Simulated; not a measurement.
**Molecular dynamics of ClH₅OSi₂**

input.yaml

```yaml
crystal:
  periodic: [false, false, false]
  atoms:
    - { symbol: Si, position_ang: [-0.074531, 0.023187, -0.21377] }
    - { symbol: O, position_ang: [-0.923121, -0.136618, 1.159552] }
    - { symbol: Si, position_ang: [-1.390062, -0.437326, 2.710627] }
    - { symbol: H, position_ang: [-2.44324, -1.47343, 2.703657] }
    - { symbol: H, position_ang: [-0.23464, -0.910831, 3.500532] }
    - { symbol: H, position_ang: [-1.92346, 0.804505, 3.306249] }
    - { symbol: Cl, position_ang: [1.946675, -0.171749, 0.194157] }
    - { symbol: H, position_ang: [-0.28759, 1.358336, -0.786752] }
    - { symbol: H, position_ang: [-0.439831, -1.036775, -1.162953] }
basis:
  gaussian: { orbitals: def2-SVP }
hamiltonian:
  xc: hf
md:
  timestep: 0.5
  n_steps: 100
  ensemble: nvt_langevin
  temperature: 300.0
  initial_velocities: maxwell_boltzmann
  seed: 620691
  friction: 0.01
```

Run as:

```bash
$ dft run input.yaml --threads 1 --pin off --max-ram 2048MiB --backend cpu --events-out ev --progress --plain --runs-dir out
```

It starts from a relaxed structure.

Output, in part (one step line in 4, the closing report, with atoms numbered from 0):

```
md step     0: t =     0.00 fs  T =   266.7 K  F+E_penalty+E_count = -30337.69500033 eV  E_kin = 0.310224 eV  (26 SCF iters)
md step     4: t =     2.00 fs  T =   191.7 K  F+E_penalty+E_count = -30337.61968539 eV  E_kin = 0.223005 eV  (22 SCF iters)
md step     8: t =     4.00 fs  T =   146.2 K  F+E_penalty+E_count = -30337.55776167 eV  E_kin = 0.170104 eV  (22 SCF iters)
md step    12: t =     6.00 fs  T =   186.9 K  F+E_penalty+E_count = -30337.59793603 eV  E_kin = 0.217454 eV  (22 SCF iters)
md step    16: t =     8.00 fs  T =   148.3 K  F+E_penalty+E_count = -30337.55526557 eV  E_kin = 0.172513 eV  (22 SCF iters)
md step    20: t =    10.00 fs  T =    86.0 K  F+E_penalty+E_count = -30337.46212580 eV  E_kin = 0.100049 eV  (22 SCF iters)
md step    24: t =    12.00 fs  T =   115.8 K  F+E_penalty+E_count = -30337.48797849 eV  E_kin = 0.134675 eV  (22 SCF iters)
md step    28: t =    14.00 fs  T =   185.8 K  F+E_penalty+E_count = -30337.55493398 eV  E_kin = 0.216148 eV  (22 SCF iters)
md step    32: t =    16.00 fs  T =   143.9 K  F+E_penalty+E_count = -30337.49951154 eV  E_kin = 0.167442 eV  (22 SCF iters)
md step    36: t =    18.00 fs  T =   130.9 K  F+E_penalty+E_count = -30337.49080860 eV  E_kin = 0.152300 eV  (22 SCF iters)
md step    40: t =    20.00 fs  T =   184.8 K  F+E_penalty+E_count = -30337.57068121 eV  E_kin = 0.215023 eV  (22 SCF iters)
md step    44: t =    22.00 fs  T =   152.7 K  F+E_penalty+E_count = -30337.55963813 eV  E_kin = 0.177698 eV  (22 SCF iters)
md step    48: t =    24.00 fs  T =   118.4 K  F+E_penalty+E_count = -30337.51230060 eV  E_kin = 0.137698 eV  (27 SCF iters)
md step    52: t =    26.00 fs  T =   139.2 K  F+E_penalty+E_count = -30337.54107130 eV  E_kin = 0.161995 eV  (22 SCF iters)
md step    56: t =    28.00 fs  T =   203.1 K  F+E_penalty+E_count = -30337.61396995 eV  E_kin = 0.236303 eV  (22 SCF iters)
md step    60: t =    30.00 fs  T =   214.1 K  F+E_penalty+E_count = -30337.57938434 eV  E_kin = 0.249111 eV  (22 SCF iters)
md step    64: t =    32.00 fs  T =   197.5 K  F+E_penalty+E_count = -30337.54864315 eV  E_kin = 0.229810 eV  (22 SCF iters)
md step    68: t =    34.00 fs  T =   220.6 K  F+E_penalty+E_count = -30337.59432848 eV  E_kin = 0.256603 eV  (22 SCF iters)
md step    72: t =    36.00 fs  T =   187.0 K  F+E_penalty+E_count = -30337.57142139 eV  E_kin = 0.217488 eV  (22 SCF iters)
md step    76: t =    38.00 fs  T =   115.3 K  F+E_penalty+E_count = -30337.50271523 eV  E_kin = 0.134076 eV  (22 SCF iters)
md step    80: t =    40.00 fs  T =   109.1 K  F+E_penalty+E_count = -30337.51014860 eV  E_kin = 0.126947 eV  (22 SCF iters)
md step    84: t =    42.00 fs  T =   160.1 K  F+E_penalty+E_count = -30337.53456204 eV  E_kin = 0.186261 eV  (22 SCF iters)
md step    88: t =    44.00 fs  T =   104.0 K  F+E_penalty+E_count = -30337.47547975 eV  E_kin = 0.120967 eV  (23 SCF iters)
md step    92: t =    46.00 fs  T =    99.3 K  F+E_penalty+E_count = -30337.45861279 eV  E_kin = 0.115536 eV  (22 SCF iters)
md step    96: t =    48.00 fs  T =   176.8 K  F+E_penalty+E_count = -30337.53451674 eV  E_kin = 0.205726 eV  (22 SCF iters)
md step   100: t =    50.00 fs  T =   197.8 K  F+E_penalty+E_count = -30337.53418482 eV  E_kin = 0.230154 eV  (27 SCF iters)
Total energy: -30337.53418482 eV, -1114.8838177728 hartree
Atom 0 at    -0.077342     0.135825    -0.222525 Å, force     1.304540    -0.507922    -0.157252 eV/Å
Atom 1 at    -0.860728    -0.025191     1.188838 Å, force     0.136513     0.209972    -0.623349 eV/Å
Atom 2 at    -1.405811    -0.520202     2.648567 Å, force     0.181153     0.128492     0.775214 eV/Å
Atom 3 at    -2.540447    -1.372498     2.440107 Å, force    -0.887929    -0.466770    -0.200100 eV/Å
Atom 4 at    -0.451672    -1.350125     3.422470 Å, force     0.255296     0.252052    -0.201440 eV/Å
Atom 5 at    -1.804494     0.658438     3.451005 Å, force     0.095513    -0.020591    -0.074159 eV/Å
Atom 6 at     2.002757    -0.130327     0.270854 Å, force    -1.177144     0.239818    -0.445182 eV/Å
Atom 7 at    -0.257590     1.472339    -0.846198 Å, force     0.027457    -0.300091     0.344332 eV/Å
Atom 8 at    -0.419470    -0.939318    -1.219785 Å, force     0.064600     0.465041     0.581937 eV/Å
Dipole moment:    -0.419648     0.040713    -0.057071 e Å
```

All steps were run. The mean temperature of the second half is 46 % below the set value. A run of 0.05 ps of so small a system gives no equilibrium averages.

The same pairs are bonded in the first frame and the last. Pairs count as bonded within 1.25 times the sum of covalent radii (0.12 Å more for H–H).

Last frame:

```xyz
9
Properties=species:S:1:pos:R:3
Si -0.077 0.136 -0.223
O -0.861 -0.025 1.189
Si -1.406 -0.520 2.649
H -2.540 -1.373 2.440
H -0.452 -1.350 3.422
H -1.804 0.658 3.451
Cl 2.003 -0.130 0.271
H -0.258 1.472 -0.846
H -0.419 -0.939 -1.220
```

Time of the run: 2.2 min on 1 thread of Arm Neoverse V2 (shared host), peak memory 0.17 GiB.
